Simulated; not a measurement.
Two isomers of CH7ClSi3: A = `C[Si@@H]1[SiH2][Si@@H]1Cl`, B = `C[Si]1(Cl)[SiH2][SiH2]1`.

Computed with an electronic-structure code on PBE0-D4/def2-TZVP structures; ΔE is electronic, products minus reactants. CCSD(T)/CBS adds triple-zeta CCSD(T) − MP2 to the extrapolated MP2 energy (def2 sets, frozen cores). Functionals use def2-TZVPP. B3LYP here is the variant with VWN-RPA as its local correlation; programs differ in this.

(1) Which isomer does CCSD(T)/CBS put lower? Give the gap. (Best estimate.)

(2) Give E(B) − E(A) in kJ/mol with r2SCAN-D4, ωB97M-V, B2PLYP, HF/def2-TZVPP, CCSD(T)/def2-TZVPP, B3LYP, PBE-D4. (Best estimate.)

Largest T1 diagnostic: 0.013.

## Answers

(1) Computed: B, by 8.4 kJ/mol.

(2) Computed: r2SCAN-D4 -8.5, ωB97M-V -8.5, B2PLYP -7.9, HF/def2-TZVPP -6.8, CCSD(T)/def2-TZVPP -8.9, B3LYP -7.0, PBE-D4 -8.1. None reverses the order clearly.

Wall times of runs on species here: CCSD(T)/def2-TZVPP single point (2 runs), 78 s to 4.2 min each. They ran on 4 threads of AMD EPYC 9R45 or Arm Neoverse V1. Shared hosts; development build.
